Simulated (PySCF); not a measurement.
Ligand exchange on a metal centre used in film growth or etching (Zn NH2-N(CH3)2). All species are isolated molecules in the gas phase. One relaxed conformer stands for each flexible species; it need not be the lowest.

The LUMO from two functionals at the same geometries (PBE-D3(BJ)/def2-SVP), both in PySCF: PBE-D3(BJ)/def2-TZVP and B3LYP-D3(BJ)/def2-TZVP. B3LYP has the VWN-RPA correlation part, as in Gaussian. 

```tsv
species	PBE-D3(BJ)/def2-TZVP (eV)	B3LYP-D3(BJ)/def2-TZVP (eV)
0 of 2 NH2 replaced by N(CH3)2	-1.22	-0.76
1 of 2 NH2 replaced by N(CH3)2 ([Zn(NH2)(N(CH3)2)])	-1.20	-0.70
2 of 2 NH2 replaced by N(CH3)2 ([Zn(N(CH3)2)2])	-1.11	-0.54
```

Over these rows, drawn at random from the members with no instability flagged (it was tested for open shells, ions and some series alone), PBE minus B3LYP-D3(BJ): mean -0.51 eV, from -0.57 eV to -0.46 eV.
